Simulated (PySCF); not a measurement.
From one molecule to another.

First species: C₆H₁₂O.
SMILES with atom numbers: `[CH2:1]=[CH:2][O:3][CH2:4][CH2:5][CH2:6][CH3:7]` (hydrogens: H8, H9 on C1; H10 on C2; H11, H12 on C4; H13, H14 on C5; H15, H16 on C6; H17, H18, H19 on C7)

Second species: C₄H₄FOP.
SMILES: `CC1=C(F)P=CO1`

Levels: B3LYP/def2-SVPD for dipole moment, HOMO energy, LUMO energy, HOMO–LUMO gap, static isotropic polarisability and electronic spatial extent ⟨r²⟩ about the centre of nuclear charge; TDDFT B3LYP/def2-SVPD for lowest singlet excitation; TDA B3LYP/def2-SVPD for lowest triplet excitation (Tamm–Dancoff); GFN2-xTB for rotational constant A and rotational constant C. Geometries: GFN2-xTB. Each species is one conformer at its optimised geometry, gas phase, non-relativistic unless stated. Electronic properties by PySCF.

The conformers computed, where there is a choice (atom-mapped SMILES and torsion angles):
- `[CH2:1]=[CH:2][O:3][CH2:4][CH2:5][CH2:6][CH3:7]`: C1–C2–O3–C4 0°, C2–O3–C4–C5 180°, O3–C4–C5–C6 180°, C4–C5–C6–C7 180°

Question: Which of the two has the higher S1 energy, and by how much?

Answer: The first: 6.21 eV against 5.00 eV, a difference of 1.21 eV.

Question: Which has the higher LUMO energy?

Answer: The first: 0.45 eV against -1.29 eV, a difference of 1.74 eV.

Question: Which of the two has the higher ⟨r²⟩, and by how much?

Answer: The first: 1347 bohr² against 800 bohr², a difference of 547 bohr².

Question: Which of the two has the higher rotational constant A, and by how much?

Answer: The first: 10.715 GHz against 3.290 GHz, a difference of 7.425 GHz.

Question: Which has the higher rotational constant C?

Answer: The second: 1.400 GHz against 0.872 GHz, a difference of 0.528 GHz.

Question: Which of the two has the higher HOMO–LUMO gap, and by how much?

Answer: The first: 6.97 eV against 5.38 eV, a difference of 1.59 eV.

Question: Which has the higher dipole moment?

Answer: The second: 1.88 D against 1.12 D, a difference of 0.76 D.

Question: Which has the higher static isotropic polarisability?

Answer: The first: 80.5 au against 73.2 au, a difference of 7.3 au.

On the first: The dipole matches unit charges of opposite sign 0.23 Å apart (1 e·Å = 4.8032 D). The vertical singlet–triplet gap S1 − T1 is 1.65 eV (TDDFT singlet less Tamm–Dancoff triplet; S1: HOMO→LUMO, weight 0.75; T1: HOMO→LUMO+1, weight 0.96).

On the second: The polarisability is 10.85 Å³ as a volume (1 au = 0.148185 Å³), or 1.22 au for each of the 60 electrons. No computed singlet falls in the visible range (750 to 380 nm, 1.65 to 3.26 eV); S1 lies 1.74 eV above its blue end.

Of two timed runs behind this (TDDFT B3LYP/def2-SVPD; inputs of 11 to 19 atoms), the shorter needed 46 s of wall time and the longer 50 s, on one thread (processor not recorded).
